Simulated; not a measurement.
Computed with an electronic-structure code on PBE0-D4/def2-TZVP structures; ΔE is electronic, products minus reactants. CCSD(T)/CBS is the MP2 limit (def2-TZVPP, def2-QZVPP) plus CCSD(T) − MP2 in def2-TZVPP, frozen cores. Functionals use def2-TZVPP. One conformer a species, not always the lowest.

Consider the formal exchange of groups at a C–C bond: `CCC(C)CO` + `[SiH3][AlH][Cl]` → `[CH3][Al]([SiH3])[Cl]` + `CC(C)CO`.

`CCC(C)CO`:

Cartesian coordinates in Å:
```
C -0.194 0.311 -2.140
C 0.041 -0.556 -0.915
C 0.122 0.218 0.396
C -1.207 0.846 0.789
C 0.618 -0.674 1.526
O 1.897 -1.228 1.300
H -1.150 0.838 -2.095
H 0.594 1.064 -2.244
H -0.197 -0.290 -3.052
H 0.970 -1.120 -1.039
H -0.759 -1.302 -0.829
H 0.859 1.026 0.270
H -1.124 1.400 1.727
H -1.972 0.075 0.923
H -1.567 1.540 0.028
H 0.598 -0.113 2.472
H -0.058 -1.527 1.644
H 2.529 -0.507 1.241
```

`[SiH3][AlH][Cl]`:

```xyz
7

Si   -0.484    0.608    0.772
Al    0.756   -0.784   -0.811
Cl   -0.133   -1.066   -2.697
H    -1.829    0.023    1.028
H    -0.680    1.975    0.211
H     0.221    0.740    2.078
H     2.149   -1.496   -0.581
```

`[CH3][Al]([SiH3])[Cl]`:

```xyz
10

C    -0.696   -1.463   -1.081
Al    0.122   -0.611    0.461
Si    0.554    1.791    0.667
Cl    0.690   -1.824    2.092
H    -0.106   -1.273   -1.984
H    -1.692   -1.049   -1.267
H    -0.793   -2.544   -0.956
H     1.189    2.156    1.962
H    -0.717    2.562    0.541
H     1.449    2.255   -0.433
```

`CC(C)CO`:

Z-matrix (Å, degrees):
```
C
C 1 1.521
H 1 1.096 2 110.8
H 1 1.093 2 112.0 3 -121.0
H 1 1.093 2 111.1 3 119.5
C 2 1.521 1 111.1 3 -62.8
C 2 1.522 1 111.5 3 59.9
H 2 1.097 1 108.4 3 177.6
H 6 1.093 2 111.5 1 -178.8
H 6 1.092 2 111.2 1 -58.5
H 6 1.095 2 110.9 1 61.1
O 7 1.411 2 114.1 1 61.4
H 7 1.093 2 109.6 1 179.6
H 7 1.102 2 109.2 1 -63.4
H 12 0.960 7 108.4 2 -67.7
```

```csv
level,ΔE (eV)
ωB97M-V,-0.54
HF/def2-TZVPP,-0.47
MP2/def2-TZVPP,-0.54
SCS-MP2/def2-TZVPP,-0.50
CCSD/def2-TZVPP,-0.51
CCSD(T)/def2-TZVPP,-0.51
HF/def2-QZVPP,-0.47
HF/CBS(def2),-0.47
```

(1) What does CCSD(T)/CBS give? (Best estimate.)

Largest T1 diagnostic among the species: 0.011.

## Answers

(1) Computed: -0.53 eV. The listed levels differ from it by -0.01, 0.06, -0.01, 0.03, 0.02, 0.02, 0.06, 0.06 eV.

In def2-TZVPP, CCSD(T) changes the Hartree–Fock value by −0.04 eV (the triples alone add −0.01 eV) and MP2 changes it by −0.06 eV.

CCSD(T)/CBS has its own doubt, a few kJ/mol and more with outer-core shells, so smaller differences from it don't rank the levels.

Wall times of runs on species here (7 to 18 atoms): PBE0-D4/def2-TZVPP single point (4 runs), 1.9 to 3.4 s each on 2 to 4 threads, plus one NVIDIA H100 GPU for one of the runs; wB97M-V/def2-TZVPP single point (4 runs), 6.5 to 14 s each on 2 to 4 threads, plus one NVIDIA H100 GPU for one of the runs; PBE0-D4/def2-TZVP relaxation (4 runs), 13 to 21 s each on 2 to 4 threads, plus one NVIDIA H100 GPU for one of the runs; PBE0-D4/def2-TZVP vibrational analysis (2 runs), 76 s to 1.9 min each on 2 threads. They ran on AMD EPYC 7R13 or Intel Xeon Platinum 8488C (where recorded). Some hosts and some GPUs were shared, so the times are rough. The program was a development build.
